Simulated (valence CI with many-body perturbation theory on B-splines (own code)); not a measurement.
## E1 line list for Sg72+

Calculated by relativistic CI+MBPT: six valence electrons over a frozen Dirac-Fock core [Ar] 3d10, radial functions for each j: 9 s, 9 p, 8 d, 6 f, 3 g, 1 h, with the one-electron correlation potential Σ1, the two-electron term Σ2, the three-electron term Σ3, Breit, model QED; selected CI, second order for the rest, scaled by the run's own slope (own B-spline code, finite nucleus).

No measured spectrum was set against this ion. As an estimate, large intervals hold to a few tenths of a per cent, small ones and those within an open d or f shell to about a per cent. Among the levels kept, up to 700 cm⁻¹ of a level comes from second order outside the variational space, and about a tenth of that is noise between levels of different J, which matters for small intervals.

Lines 1 to 50 of 162 in falling wavelength, among levels below 992.91 eV, chosen from the strongest by gf and those to the six lowest levels. Wavelengths and rates use the calculated energies. Electric multipoles are in the length gauge with retardation, E1 and E2 with the static RPA response of the core. Weak lines are less certain than strong ones. Lines between different terms over intervals too small for the method are left out, as are lines whose strength nearly cancels. The highest levels of a list are the least certain.

Levels are named by their leading jj configuration (3d3/2^4 stands for four electrons in 3d with j = 3/2), which in mixed levels can hold well under half, so a name can repeat and another be missing. Letters in brackets count levels of one name in rising energy.

```csv
λ vac (Å),Upper,Lower,A (s⁻¹),S (a.u.)
107.5,(4s 4p1/2^2 4p3/2^3) J=2,(4s^2 4p1/2^2 4p3/2 4f7/2) J=3,1.10e+07,3.37e-05
104.9,(4s^2 4p1/2^2 4d3/2^2) J=2,(4s^2 4p1/2^2 4p3/2 4d5/2) J=1,1.89e+07,5.40e-05
99.23,(4s^2 4p1/2^2 4d3/2^2) J=2,(4s^2 4p1/2^2 4p3/2 4d5/2) J=3,2.58e+07,6.22e-05
84.39,(4s^2 4p1/2^2 4d3/2 4f5/2) J=4,(4s^2 4p1/2^2 4d5/2^2) J=4,9.63e+06,2.57e-05
81.41,(4s 4p1/2^2 4p3/2^3) J=2,(4s^2 4p1/2^2 4p3/2 4f5/2) J=1,9.25e+07,1.23e-04
80.41,(4s 4p1/2^2 4p3/2^3) J=2,(4s^2 4p1/2^2 4p3/2 4f5/2) J=2,5.65e+08,7.24e-04
71.77,(4s 4p1/2^2 4p3/2^3) J=1,(4s^2 4p1/2^2 4p3/2 4f5/2) J=1,1.39e+08,7.63e-05
70.98,(4s 4p1/2^2 4p3/2^3) J=1,(4s^2 4p1/2^2 4p3/2 4f5/2) J=2,2.00e+09,1.06e-03
68.59,(4s 4p1/2^2 4p3/2^3) J=2,(4s^2 4p1/2^2 4d3/2 4d5/2) J=2,3.10e+08,2.47e-04
63.39,(4s 4p1/2^2 4p3/2^3) J=2,(4s^2 4p1/2 4p3/2^3) J=2,3.31e+10,2.08e-02
61.62,(4s 4p1/2^2 4p3/2^3) J=1,(4s^2 4p1/2^2 4d3/2 4d5/2) J=2,1.13e+09,3.90e-04
61.61,(4s 4p1/2^2 4p3/2^3) J=2,(4s^2 4p1/2 4p3/2^3) J=1,4.41e+10,2.55e-02
57.39,(4s 4p1/2^2 4p3/2^3) J=1,(4s^2 4p1/2 4p3/2^3) J=2,1.04e+11,2.92e-02
56.98,(4s^2 4p1/2 4p3/2^2 4d3/2) J=3 [a],(4s^2 4p1/2^2 4p3/2 4f5/2) J=4,4.51e+07,2.88e-05
56.95,(4s^2 4p1/2 4p3/2^2 4d3/2) J=2 [a],(4s^2 4p1/2^2 4p3/2 4f5/2) J=1,2.71e+08,1.24e-04
56.46,(4s^2 4p1/2 4p3/2^2 4d3/2) J=2 [a],(4s^2 4p1/2^2 4p3/2 4f5/2) J=2,2.67e+08,1.18e-04
56.33,(4s^2 4p1/2 4p3/2^2 4d3/2) J=1 [a],(4s^2 4p1/2^2 4p3/2 4f5/2) J=2,7.00e+08,1.85e-04
55.92,(4s 4p1/2^2 4p3/2^3) J=1,(4s^2 4p1/2 4p3/2^3) J=1,2.19e+10,5.66e-03
55.87,(4s^2 4p1/2^2 4d3/2 4f5/2) J=4,(4s^2 4p1/2^2 4p3/2 4f7/2) J=4,2.59e+08,2.01e-04
55.71,(4s^2 4p1/2 4p3/2^2 4d3/2) J=4,(4s^2 4p1/2^2 4p3/2 4f5/2) J=4,7.29e+08,5.60e-04
55.44,(4s^2 4p1/2^2 4d3/2 4f5/2) J=4,(4s^2 4p1/2^2 4p3/2 4f7/2) J=3,4.63e+07,3.50e-05
54.87,(4s^2 4p1/2 4p3/2^2 4d3/2) J=2 [a],(4s^2 4p1/2^2 4p3/2 4f5/2) J=3,6.29e+07,2.56e-05
54.86,(4s^2 4p1/2 4p3/2^2 4d3/2) J=3 [a],(4s^2 4p1/2^2 4p3/2 4f5/2) J=2,6.18e+08,3.52e-04
52.24,(4s^2 4p1/2 4p3/2^2 4d3/2) J=4,(4s^2 4p1/2^2 4p3/2 4f5/2) J=3,1.06e+09,6.73e-04
51.70,(4s^2 4p1/2 4p3/2^2 4d3/2) J=2 [b],(4s^2 4p1/2^2 4p3/2 4f5/2) J=1,3.08e+08,1.05e-04
51.29,(4s^2 4p1/2 4p3/2^2 4d3/2) J=2 [b],(4s^2 4p1/2^2 4p3/2 4f5/2) J=2,7.85e+08,2.61e-04
50.37,(4s^2 4p1/2 4p3/2^2 4d3/2) J=2 [a],(4s^2 4p1/2^2 4d3/2 4d5/2) J=2,1.34e+08,4.23e-05
50.33,(4s^2 4p1/2 4p3/2^2 4d3/2) J=3 [b],(4s^2 4p1/2^2 4p3/2 4f5/2) J=4,1.34e+08,5.89e-05
50.27,(4s^2 4p1/2 4p3/2^2 4d3/2) J=1 [a],(4s^2 4p1/2^2 4d3/2 4d5/2) J=2,5.50e+08,1.03e-04
49.09,(4s^2 4p1/2 4p3/2^2 4d3/2) J=3 [a],(4s^2 4p1/2^2 4d3/2 4d5/2) J=2,3.05e+08,1.25e-04
48.78,(4s^2 4p1/2^2 4d3/2 4f5/2) J=4,(4s^2 4p1/2^2 4p3/2 4f5/2) J=4,1.34e+10,6.91e-03
48.67,(4s^2 4p1/2 4p3/2^2 4d3/2) J=3 [b],(4s^2 4p1/2^2 4p3/2 4f5/2) J=2,5.06e+07,2.02e-05
48.58,(4s^2 4p1/2 4p3/2^2 4d3/2) J=2 [c],(4s^2 4p1/2^2 4p3/2 4f5/2) J=1,3.03e+09,8.56e-04
47.86,(4s^2 4p1/2 4p3/2^2 4d3/2) J=1 [b],(4s^2 4p1/2^2 4p3/2 4f5/2) J=1,7.59e+07,1.23e-05
47.56,(4s^2 4p1/2^2 4d3/2 4d5/2) J=3,(4s^2 4p1/2^2 4p3/2 4d5/2) J=3,9.39e+09,3.49e-03
47.51,(4s^2 4p1/2 4p3/2^2 4d3/2) J=1 [b],(4s^2 4p1/2^2 4p3/2 4f5/2) J=2,2.76e+08,4.38e-05
47.50,(4s^2 4p1/2 4p3/2^2 4d3/2) J=2 [a],(4s^2 4p1/2 4p3/2^3) J=2,1.40e+10,3.70e-03
47.48,(4s^2 4p1/2^2 4d3/2 4d5/2) J=2,(4s^2 4p1/2^2 4p3/2 4d5/2) J=1,1.52e+10,4.01e-03
47.48,(4s^2 4p1/2 4p3/2^2 4d3/2) J=3 [b],(4s^2 4p1/2^2 4p3/2 4f5/2) J=3,6.31e+08,2.33e-04
47.41,(4s^2 4p1/2 4p3/2^2 4d3/2) J=1 [a],(4s^2 4p1/2 4p3/2^3) J=2,4.61e+10,7.28e-03
47.38,(4s^2 4p1/2 4p3/2^2 4d3/2) J=4,(4s^2 4p1/2^2 4d3/2 4d5/2) J=4,7.40e+08,3.49e-04
47.05,(4s^2 4p1/2 4p3/2^2 4d3/2) J=2 [c],(4s^2 4p1/2^2 4p3/2 4f5/2) J=3,2.52e+09,6.47e-04
47.01,(4s^2 4p1/2^2 4d3/2 4d5/2) J=4,(4s^2 4p1/2^2 4p3/2 4d5/2) J=3,5.86e+09,2.71e-03
46.83,(4s^2 4p1/2 4p3/2^2 4d3/2) J=4,(4s^2 4p1/2^2 4d3/2 4d5/2) J=3,2.07e+08,9.45e-05
46.64,(4s^2 4p1/2^2 4d3/2 4d5/2) J=1,(4s^2 4p1/2^2 4p3/2 4d5/2) J=1,1.45e+10,2.18e-03
46.57,(4s^2 4p1/2^2 4p3/2 4d3/2) J=1,(4s^2 4p1/2^2 4p3/2^2) J=0,3.14e+10,4.70e-03
46.50,(4s^2 4p1/2 4p3/2^2 4d3/2) J=2 [a],(4s^2 4p1/2 4p3/2^3) J=1,5.67e+09,1.41e-03
46.41,(4s^2 4p1/2 4p3/2^2 4d3/2) J=1 [a],(4s^2 4p1/2 4p3/2^3) J=1,1.18e+10,1.75e-03
46.37,(4s^2 4p1/2 4p3/2^2 4d3/2) J=3 [a],(4s^2 4p1/2 4p3/2^3) J=2,1.95e+10,6.71e-03
46.28,(4s^2 4p1/2^2 4d3/2 4d5/2) J=2,(4s^2 4p1/2^2 4p3/2 4d5/2) J=3,2.57e+10,6.30e-03
```

The calculation behind this took 17 min on one thread of Intel Xeon at 2.3 GHz. The host was shared, so the time is rough.
